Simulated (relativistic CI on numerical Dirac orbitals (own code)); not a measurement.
Inner-shell lines of At⁵⁶⁺

Method of calculation: Dirac-Coulomb-Breit CI, separate exchange-only KLI orbitals for each configuration, model QED (radiative potential, 1s self-energy scaled to tabulated hydrogen-like ionisation energies), unscaled Slater integrals (own radial code, finite nucleus).

CI space (outside the closed core 1s2 2s2 3s2 3p6 3d10): 2p6 4s, 2p5 4s2, 2p5 4s 4d, 2p5 4s 5s, 2p5 4p 4d, 2p6 4p, 2p5 4s 4p. Levels of other configurations are missing.

The table holds the strongest lines. The upper levels have an inner-shell vacancy. Auger decay, open to those above the ionisation limit, is not computed, and radiative decays to configurations outside the model are missing too. Absolute energies can be off by a few tenths of a per cent, so close lines can change order. LS names give the leading component, which can be well under half, for lower levels too. Brackets number the levels in order of energy.

| E (eV) | Upper | Lower | A (s⁻¹) | gA (s⁻¹) |
| --- | --- | --- | --- | --- |
| 14360.5 | 2p5 4p 4d 2D_5/2 [61] | 2p6 4p 2P°_3/2 [3] | 1.25e+14 | 7.48e+14 |
| 14366.4 | 2p5 4p 4d 2P_3/2 [63] | 2p6 4p 2P°_3/2 [3] | 1.48e+14 | 5.93e+14 |
| 14371.0 | 2p5 4s 4d 2P°_3/2 [26] | 2p6 4s 2S_1/2 [1] | 1.71e+14 | 6.85e+14 |
| 14374.0 | 2p5 4p 4d 2D_5/2 [65] | 2p6 4p 2P°_3/2 [3] | 8.65e+14 | 5.19e+15 |
| 14374.9 | 2p5 4p 4d 2P_1/2 [44] | 2p6 4p 2P°_1/2 [2] | 1.19e+15 | 2.37e+15 |
| 14376.5 | 2p5 4p 4d 2D_3/2 [45] | 2p6 4p 2P°_1/2 [2] | 1.15e+15 | 4.61e+15 |
| 14378.1 | 2p5 4s 4d 2P°_3/2 [29] | 2p6 4s 2S_1/2 [1] | 1.04e+15 | 4.15e+15 |
| 14382.6 | 2p5 4s 4d 2P°_1/2 [30] | 2p6 4s 2S_1/2 [1] | 1.13e+15 | 2.26e+15 |
| 14384.1 | 2p5 4p 4d 2P_3/2 [68] | 2p6 4p 2P°_3/2 [3] | 4.20e+14 | 1.68e+15 |
| 14385.3 | 2p5 4p 4d 2D_5/2 [69] | 2p6 4p 2P°_3/2 [3] | 1.82e+14 | 1.09e+15 |
| 14386.7 | 2p5 4p 4d 2P_3/2 [70] | 2p6 4p 2P°_3/2 [3] | 5.42e+14 | 2.17e+15 |
| 14388.8 | 2p5 4p 4d 2S_1/2 [71] | 2p6 4p 2P°_3/2 [3] | 9.07e+14 | 1.81e+15 |
| 16902.0 | 2p5 4p 4d 2D_3/2 [94] | 2p6 4p 2P°_1/2 [2] | 7.71e+14 | 3.09e+15 |
| 16906.0 | 2p5 4p 4d 4D_3/2 [102] | 2p6 4p 2P°_3/2 [3] | 1.63e+14 | 6.50e+14 |
| 16909.1 | 2p5 4s 4d 4D°_1/2 [87] | 2p6 4s 2S_1/2 [1] | 8.02e+14 | 1.60e+15 |
| 16912.5 | 2p5 4p 4d 4D_3/2 [105] | 2p6 4p 2P°_3/2 [3] | 6.12e+14 | 2.45e+15 |
| 16913.3 | 2p5 4s 4d 2P°_3/2 [88] | 2p6 4s 2S_1/2 [1] | 7.79e+14 | 3.12e+15 |
| 16915.2 | 2p5 4p 4d 4P_1/2 [106] | 2p6 4p 2P°_3/2 [3] | 7.76e+14 | 1.55e+15 |
| 16915.3 | 2p5 4p 4d 2D_5/2 [107] | 2p6 4p 2P°_3/2 [3] | 7.25e+14 | 4.35e+15 |
| 16917.7 | 2p5 4p 4d 2P_1/2 [95] | 2p6 4p 2P°_1/2 [2] | 7.81e+14 | 1.56e+15 |

The run behind this needed 0.41 s on one thread (processor not recorded).
